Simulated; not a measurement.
Stepwise reaction of `C[O][Mg][O]C` with hydrogen sulfide, as a gas-phase model of exchange steps in deposition or etching. ΔE in kJ/mol.

Program: an electronic-structure code. Geometries: PBE0-D4/def2-TZVP. ΔE: electronic, gas phase. CCSD(T)/CBS adds triple-zeta CCSD(T) − MP2 to the extrapolated MP2 energy (def2 sets, frozen cores). This one scheme is used for every species. Functionals use def2-TZVPP. B3LYP here is the variant with VWN-RPA as its local correlation; programs differ in this. For Mg outer-core shells are correlated without core-valence functions, which leaves a few kJ/mol of doubt a bond. Each species was taken in one conformer, which may not be the lowest.

```
step                                       reaction  PBE-D4  B3LYP-D4  ωB97M-V  CCSD(T)/CBS
   1  `C[O][Mg][O]C` + H₂S → `C[O][Mg][SH]` + CH₃OH   -23.4     -14.5    -19.0        -16.4
```

Problem. Give the row of step 2, `C[O][Mg][SH]` + H₂S → `[SH][Mg][SH]` + CH₃OH. (Best estimate.)

Solution. The program gave:
```
step                                       reaction  PBE-D4  B3LYP-D4  ωB97M-V  CCSD(T)/CBS
   2  `C[O][Mg][SH]` + H₂S → `[SH][Mg][SH]` + CH₃OH   -20.8     -11.8    -15.6        -12.9
```

Problem. By hand: ΔE of the 2 steps together at CCSD(T)/CBS.

Solution. (-16.4) + (-12.9) = -29.3 kJ/mol, or -14.6 kJ/mol a step.

In ΔE the steps differ by no more than 3.5 kJ/mol. All are downhill at CCSD(T)/CBS. PBE-D4 differs from CCSD(T)/CBS by -7.9 to -7.0 kJ/mol a step. Isolated molecules leave out the surface, adducts and barriers. Largest T1 diagnostic: 0.011.

Wall times of runs on species here (3 to 11 atoms): PBE0-D4/def2-TZVPP single point (5 runs), 0.25 to 2 s each; B3LYP-D4/def2-TZVPP single point (5 runs), 0.25 to 3.4 s each; CCSD(T)/def2-TZVPP single point (5 runs), 0.3 s to 3.1 min each; PBE0-D4/def2-TZVP vibrational analysis (5 runs), 2.9 s to 1.8 min each. They ran on 2 to 4 threads of Arm Neoverse V1 or Arm Neoverse V2 (where recorded). Some hosts were shared, and the program was a development build.
